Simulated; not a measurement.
Computed with an electronic-structure code.

A structure relaxed at PBE0-D4/def2-TZVP, charge 0, multiplicity 1:

```json
{"atom": "C1", "x (Å)": "1.6438", "y (Å)": "-0.0257", "z (Å)": "0.1929"}
{"atom": "B2", "x (Å)": "0.1274", "y (Å)": "0.2084", "z (Å)": "0.4933"}
{"atom": "O3", "x (Å)": "-0.2015", "y (Å)": "0.7574", "z (Å)": "1.6920"}
{"atom": "Si4", "x (Å)": "-1.3313", "y (Å)": "-0.2843", "z (Å)": "-0.8516"}
{"atom": "H5", "x (Å)": "1.8352", "y (Å)": "-1.0847", "z (Å)": "-0.0139"}
{"atom": "H6", "x (Å)": "1.9423", "y (Å)": "0.5070", "z (Å)": "-0.7171"}
{"atom": "H7", "x (Å)": "2.2913", "y (Å)": "0.2929", "z (Å)": "1.0132"}
{"atom": "H8", "x (Å)": "-1.1457", "y (Å)": "0.8773", "z (Å)": "1.8216"}
{"atom": "H9", "x (Å)": "-2.6916", "y (Å)": "0.0454", "z (Å)": "-0.3263"}
{"atom": "H10", "x (Å)": "-1.3128", "y (Å)": "-1.7416", "z (Å)": "-1.1657"}
{"atom": "H11", "x (Å)": "-1.1573", "y (Å)": "0.4479", "z (Å)": "-2.1384"}
```

(1) Give its formula and SMILES.

(2) Point group (tolerance 0.08 Å, 0.16 Å for H)?

(3) Summarise the bond lengths by kind.

## Answers

(1) CH7BOSi, `CB(O)[SiH3]`.

(2) Cs.

(3) 1 × B–C 1.563 Å; 3 × C–H 1.093 to 1.096 Å; 1 × B–O 1.359 Å; 1 × B–Si 2.044 Å; 1 × H–O 0.961 Å; 3 × H–Si 1.491 to 1.495 Å.

Wall-clock times of runs on this molecule (11 atoms): PBE0-D4/def2-TZVP relaxation, 63 s; PBE0-D4/def2-TZVP vibrational analysis, 3.1 min. They ran on 2 threads of Intel Xeon Platinum 8259CL. The hosts were shared, so the times are rough. The program was a development build.
